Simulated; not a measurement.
Results of a calculation; reference values are marked as such.
Pt, 78 electrons, occupied as [Xe] 4f14 5d(up 4.75, down 4.25) 6s(up 0.5, down 0.5) (fractional occupations, a model configuration).

Code: a radial shooting solver on a logarithmic mesh with Libxc functionals. Model: non-relativistic Kohn-Sham, BLYP, spin-polarised, spherical densities, point nucleus; relativity is left out, which matters for an element this heavy.

Energy parts (eV):
part                       energy
total                  -471726.42
kinetic                 471626.99
electron-nucleus      -1123567.44
Hartree                 189344.46
exchange-correlation     -9130.43

Orbitals (lengths in bohr, moments of r in powers of bohr):
[
 {"orbital": "1s up", "occ.": "1", "eigenvalue (eV)": "-71162.90", "<1/r>": "77.45"},
 {"orbital": "1s down", "occ.": "1", "eigenvalue (eV)": "-71162.90", "<1/r>": "77.45"},
 {"orbital": "2s up", "occ.": "1", "eigenvalue (eV)": "-11840.65", "<1/r>": "18.22"},
 {"orbital": "2s down", "occ.": "1", "eigenvalue (eV)": "-11840.62", "<1/r>": "18.22"},
 {"orbital": "2p up", "occ.": "3", "eigenvalue (eV)": "-11377.66", "<1/r>": "18.25"},
 {"orbital": "2p down", "occ.": "3", "eigenvalue (eV)": "-11377.63", "<1/r>": "18.25"},
 {"orbital": "3s up", "occ.": "1", "eigenvalue (eV)": "-2757.297", "<1/r>": "7.047"},
 {"orbital": "3s down", "occ.": "1", "eigenvalue (eV)": "-2757.282", "<1/r>": "7.047"},
 {"orbital": "3p up", "occ.": "3", "eigenvalue (eV)": "-2539.642", "<1/r>": "7.001"},
 {"orbital": "3p down", "occ.": "3", "eigenvalue (eV)": "-2539.627", "<1/r>": "7.001"},
 {"orbital": "3d up", "occ.": "5", "eigenvalue (eV)": "-2133.428", "<1/r>": "6.931"},
 {"orbital": "3d down", "occ.": "5", "eigenvalue (eV)": "-2133.404", "<1/r>": "6.931"},
 {"orbital": "4s up", "occ.": "1", "eigenvalue (eV)": "-575.1752", "<1/r>": "3.071"},
 {"orbital": "4s down", "occ.": "1", "eigenvalue (eV)": "-575.1464", "<1/r>": "3.071"},
 {"orbital": "4p up", "occ.": "3", "eigenvalue (eV)": "-481.8739", "<1/r>": "2.983"},
 {"orbital": "4p down", "occ.": "3", "eigenvalue (eV)": "-481.8432", "<1/r>": "2.983"},
 {"orbital": "4d up", "occ.": "5", "eigenvalue (eV)": "-310.5835", "<1/r>": "2.797"},
 {"orbital": "4d down", "occ.": "5", "eigenvalue (eV)": "-310.5465", "<1/r>": "2.797"},
 {"orbital": "4f up", "occ.": "7", "eigenvalue (eV)": "-82.1206", "<1/r>": "2.436"},
 {"orbital": "4f down", "occ.": "7", "eigenvalue (eV)": "-82.0702", "<1/r>": "2.436"},
 {"orbital": "5s up", "occ.": "1", "eigenvalue (eV)": "-80.0864", "<1/r>": "1.259"},
 {"orbital": "5s down", "occ.": "1", "eigenvalue (eV)": "-79.8215", "<1/r>": "1.260"},
 {"orbital": "5p up", "occ.": "3", "eigenvalue (eV)": "-51.0556", "<1/r>": "1.143"},
 {"orbital": "5p down", "occ.": "3", "eigenvalue (eV)": "-50.7711", "<1/r>": "1.144"},
 {"orbital": "5d up", "occ.": "4.75", "eigenvalue (eV)": "-7.2282", "<1/r>": "0.8049"},
 {"orbital": "5d down", "occ.": "4.25", "eigenvalue (eV)": "-6.9533", "<1/r>": "0.8027"},
 {"orbital": "6s up", "occ.": "0.5", "eigenvalue (eV)": "-4.1710", "<1/r>": "0.3694"},
 {"orbital": "6s down", "occ.": "0.5", "eigenvalue (eV)": "-4.0893", "<1/r>": "0.3666"}
]

The highest occupied level is 6s down at -4.089 eV. Spin moment in Bohr magnetons: 0.5. The density falls to 0.001 e/bohr^3 at r = 4.46 bohr. Virial ratio -V/T = 2.00021. The spin density at the nucleus is -0.1721 e/bohr^3 (1s -0.0051, 2s -0.0319, 3s -0.0232, 4s 0.0392, 5s -0.2893, 6s 0.1382). Summed over all electrons, <r^2> = 64.59 bohr^2, which gives a Langevin (diamagnetic) susceptibility term of -51.2 x 10^-6 cm^3/mol. The electron density at the nucleus is 3.404e+05 e/bohr^3.

The calculation behind this took 0.25 s (wall time) on one thread (processor not recorded).
